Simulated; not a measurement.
Cost and result up the ladder for `CCC(Cl)CC(Cl)CC(Cl)CC(Cl)CC(Cl)CC(Cl)CC(C)Cl` (50 atoms). The state is a singlet with charge 0. Geometry: PBE-D4/def2-SVP.

The program on 2 threads of AMD EPYC 7R13 on a shared host and a share (18 GiB) of an NVIDIA H100 80GB HBM3. Times are rough, and most runs start from the orbitals of an earlier one. PBE0-D4/def2-TZVP serves as the yardstick here, not as an exact answer. Differences are given only for rows in sets of like size (and for xTB, whose basis is part of the method), since another set adds its own error. Binding counts from free atoms at the same level (C triplet, Cl doublet, H doublet; other spins of the atoms weren't run), without zero-point energy or a counterpoise term.

Correlated methods freeze 51 core orbitals. The rows differ in basis, and correlated rows in double-zeta sets carry the largest basis error. Single mean-field runs in def2-SVP, def2-TZVP are fitted with def2-universal-jkfit.

Correlated methods converge slowly with the basis, most of all in double-zeta sets.

```
                             level  functions  wall time  binding energy per atom (eV)  difference from PBE0-D4/def2-TZVP (eV)
                         HF/STO-3G        170      6.5 s                          3.72                                       –
                  PBE-D4/def2-TZVP        917        8 s                          4.18                                    0.06
               revPBE-D4/def2-TZVP        917      9.5 s                          4.08                                   -0.03
                   PBE-D4/def2-SVP        485       11 s                          4.23                                       –
                      MP2/def2-SVP        485       11 s                          3.96                                       –
                BHLYP-D4/def2-TZVP        917       11 s                          3.95                                   -0.17
                  PBE0-D4/def2-SVP        485       12 s                          4.17                                       –
   PBE0-D4/def2-TZVP (with forces)        917       13 s                          4.12                                    0.00
               r2SCAN-D4/def2-TZVP        917       13 s                          4.08                                   -0.03
r2SCANh-D4/def2-TZVP (with forces)        917       17 s                          4.07                                   -0.05
```
